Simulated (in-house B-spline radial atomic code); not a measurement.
# Cm22+: 1s1 2s2 2p6 3s2 3p6 3d10 4s2 4p6 4d10 4f14 5s2 5p6 5d7 (with a hole in an inner shell)

Level of theory: Dirac-Hartree-Fock, average of configuration, Fermi nucleus of rms radius 5.81532 fm; calculated with a B-spline radial code for spherical atoms.

Screening seen three ways: the hydrogenic charge with the same mean radius, Z_r = [3n² - l(l+1)]/(2<r>), the one with the same energy, Z_e = n√(-2ε), and Slater's rules. Values are occupation-weighted means over j. An effective charge above Z reflects the relativistic contraction of the inner shells.

| shell | electrons | ε (eV) | <r> (bohr) | Z_r | Z_e | Slater |
| --- | --- | --- | --- | --- | --- | --- |
| 1s | 1 | -131540 | 0.01278 | 117.33 | 98.32 | 96.00 |
| 2s | 2 | -25718 | 0.05242 | 114.47 | 86.95 | 92.70 |
| 2p | 6 | -21718 | 0.0492 | 101.62 | 79.91 | 92.70 |
| 3s | 2 | -7080.8 | 0.1364 | 98.97 | 68.44 | 85.75 |
| 3p | 6 | -5939.3 | 0.1402 | 89.15 | 62.68 | 85.75 |
| 3d | 10 | -4792.2 | 0.1295 | 81.10 | 56.30 | 75.85 |
| 4s | 2 | -2275.1 | 0.2942 | 81.57 | 51.73 | 69.25 |
| 4p | 6 | -1887.7 | 0.3145 | 73.12 | 47.12 | 69.25 |
| 4d | 10 | -1453.2 | 0.3272 | 64.18 | 41.34 | 57.85 |
| 4f | 14 | -1031.3 | 0.3178 | 56.65 | 34.83 | 46.45 |
| 5s | 2 | -893.07 | 0.5914 | 63.41 | 40.51 | 39.35 |
| 5p | 6 | -756.64 | 0.6454 | 56.56 | 37.29 | 39.35 |
| 5d | 7 | -596.76 | 0.7154 | 48.23 | 33.11 | 26.90 |

The least bound orbital is 5d5/2 at -590.9 eV, and it is also the most diffuse (<r> = 0.7228 bohr). The part-filled 1s shell lies below the filled 5p shell in orbital energy.

Spin-orbit splittings of the orbital energies (j = l + 1/2 above j = l - 1/2 when positive): 2p 4928 eV, 3p 1163 eV, 3d 230.4 eV, 4p 316.8 eV, 4d 58.62 eV, 4f 15.84 eV, 5p 87.16 eV, 5d 14.72 eV.

For the 1s electron the small component carries 14.1 % of the norm, the zero-frequency Breit interaction raises the level by 221.6 eV, self-energy by 419.4 eV, and vacuum polarisation lowers it by 111.7 eV.

Run time: the run behind this took 1 s of wall time on one thread (processor not recorded).
